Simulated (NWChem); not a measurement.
```tsv
	SMILES	formula	geometry optimised at
A	C#CC(Cl)=C=C	C5H3Cl	PBE-D3(BJ)/def2-SVP
B	NC[Si](F)(F)F	CH4F3NSi	PBE0/def2-SVP
C	C#CCCCC	C6H10	PBE0/def2-SVP
D	O1[SiH2][SiH2]N=C1	CH5NOSi2	B3LYP/6-31G* (spherical d)
```

Rank by dipole moment, lowest first, as NWChem gives it at B3LYP/6-31G*. Flexible species stand in one conformer each, which need not be the lowest.

C (0.59 D), B (1.27 D), D (1.59 D), A (1.99 D)
